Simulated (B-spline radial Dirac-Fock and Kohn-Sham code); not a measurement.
**K-line shifts caused by a second vacancy in U⁵⁺**

System: uranium as U⁵⁺, configuration [Rn] 5f1.

Input file task.json (cfg lists n, l and occupation; rrms is the nuclear radius in fm):

```json
{"items": [{
  "Z": 92,
  "q": 5,
  "cfg": [[1, 0, 2], [2, 0, 2], [2, 1, 6], [3, 0, 2], [3, 1, 6], [3, 2, 10], [4, 0, 2], [4, 1, 6], [4, 2, 10], [4, 3, 14], [5, 0, 2], [5, 1, 6], [5, 2, 10], [5, 3, 1], [6, 0, 2], [6, 1, 6]],
  "A": 238,
  "rrms": 5.8571,
  "do": ["binding", "quiet", "double"]
}]}
```

Launch: `python xray_run.py task.json out`

Model: Dirac-Fock ΔSCF + Breit + QED. Program: a radial B-spline solver. Each two-hole energy is an average over J within one jj subconfiguration, not an observable level; in light atoms, where LS coupling holds, the j-resolved values are not observed lines, and for a K spectator the Kα1 hypersatellite is nearly forbidden. Electron correlation is not included.

Lines without a spectator: Kα2 (K-L2) 94642.8 eV, Kα1 (K-L3) 98424.4 eV, Kβ3 (K-M2) 110401.4 eV, Kβ1 (K-M3) 111280.4 eV. Shifts in eV with one spectator hole (a dash: not computed, or left out as unreliable):

| spectator hole | Kα2 | Kα1 | Kβ3 | Kβ1 |
| --- | --- | --- | --- | --- |
| K (1s) | +1401.1 | +1576.5 | +1835.3 | +1877.5 |
| L2 (2p1/2) | +197.8 | +287.2 | – | +495.2 |
| L3 (2p3/2) | +111.8 | +136.8 | +308.0 | – |
| M2 (3p1/2) | – | +49.3 | +83.6 | +100.4 |
| M3 (3p3/2) | +18.84 | – | +58.2 | +61.4 |
| M4 (3d3/2) | +5.31 | +2.83 | – | – |
| M5 (3d5/2) | -1.11 | +4.59 | – | – |
